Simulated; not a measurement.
Species: Tc14+. Configuration: [Ar] 3d10 4s1.

Method: Dirac Kohn-Sham, PBE, spin-unpolarised, spherical densities, finite nucleus; Fermi nuclear charge, rms radius 4.4112 fm; computed with a radial shooting solver on a logarithmic mesh with Libxc functionals.

Energy parts (Ry):
total: -8435.78647
kinetic: 8766.88743
electron-nucleus: -19702.77319
Hartree: 2737.68227
exchange-correlation: -237.58297

Orbitals (lengths in bohr, moments of r in powers of bohr):
| orbital | occ. | eigenvalue (Ry) | <r^4> | <r^2> | <1/r> | <r> |
|---|---|---|---|---|---|---|
| 1s1/2 | 2 | -1556.405 | 6.517e-06 | 0.001586 | 44.71 | 0.03428 |
| 2s1/2 | 2 | -241.4844 | 0.001191 | 0.02627 | 10.21 | 0.1491 |
| 2p1/2 | 2 | -224.5528 | 0.0007866 | 0.01978 | 10.19 | 0.1270 |
| 2p3/2 | 4 | -215.8403 | 0.0008854 | 0.02114 | 9.677 | 0.1316 |
| 3s1/2 | 2 | -59.98515 | 0.05736 | 0.1936 | 3.542 | 0.4113 |
| 3p1/2 | 2 | -53.46035 | 0.05784 | 0.1897 | 3.447 | 0.4041 |
| 3p3/2 | 4 | -51.96976 | 0.06343 | 0.1990 | 3.325 | 0.4141 |
| 3d3/2 | 4 | -40.45927 | 0.05963 | 0.1791 | 3.156 | 0.3877 |
| 3d5/2 | 6 | -40.16756 | 0.06134 | 0.1819 | 3.124 | 0.3909 |
| 4s1/2 | 1 | -24.12270 | 1.259 | 0.9470 | 1.526 | 0.9189 |

The highest occupied level is 4s1/2 at -328.21 eV. For comparison, the ionisation energy in NIST's Atomic Spectra Database is 338.6 eV (semi-empirical). In exact Kohn-Sham theory the highest level is minus the ionisation energy, but local and semilocal functionals leave it too shallow, through self-interaction and a potential that decays too fast; potentials with the right tail come closer. The electron density at the nucleus is 1.001e+05 e/bohr^3. The density falls to 0.001 e/bohr^3 at r = 1.78 bohr.

Beside tabulated values, note that spin-unpolarised runs miss the spin-polarisation part of the exchange energy of open shells.

Cost: the run behind this took 0.07 s (wall time) on one thread (processor not recorded).
